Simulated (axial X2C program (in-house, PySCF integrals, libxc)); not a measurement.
Worked dissociation energy of BeAt: TPSSh, without spin–orbit coupling

Computed with an in-house all-electron X2C program for linear molecules (integrals from PySCF). Spin-free means the one-electron spin-free X2C Hamiltonian. Basis: At dyall-cv3z [12s14p10d5f1g], Be dyall-cv3z [8s8p3d1f] (cores contracted in-house); Gaussian nuclei, density fitting, unrestricted open shells. Masses: At 209.987 u, Be 9.012 u.

Molecular state: M_S = 1/2, Λ = 0 (beyond evenly filled blocks: σα).

```
E(At) (2M_S = 1, M_L = 0) : -22872.989825 hartree
E(Be) (2M_S = 0, M_L = 0) : -14.672771 hartree
E(BeAt) at Re             : -22887.755978 hartree
ωe                        : 551.5 cm⁻¹
ωexe                      : 2.9 cm⁻¹
```

Task: Work out De and D0.

Result: De = -22872.989825 + (-14.672771) − (-22887.755978) = 0.09338 hartree = 2.541 eV. The zero-point energy is ωe/2 − ωexe/4 = 275 cm⁻¹ = 0.034 eV, so D0 = 2.507 eV.

One determinant describes the state; a PBE0 search over occupations chose it and may have missed a lower one. De is counted from the lowest determinant-based energies of the atoms at the same level, without counterpoise correction. Spin–orbit coupling changes these values markedly for this molecule (Re by over 0.02 Å or De by over 0.25 eV), so the spin-free numbers are a model. Spin-free De lacks the spin–orbit lowering of the heavy p-block atom, a tenth of an eV or more for 4p and 5p, up to an eV for 6p and one to two eV for 7p atoms, less what an open-shell molecule gains itself.

Each atomic determinant is the lowest at this level and need not be a pure term. Totals compare only within one Hamiltonian and basis.

Cost: the run behind this (2 atoms in its input) took 17 s of wall time on one thread of Arm Neoverse V1. The host was shared with other jobs.
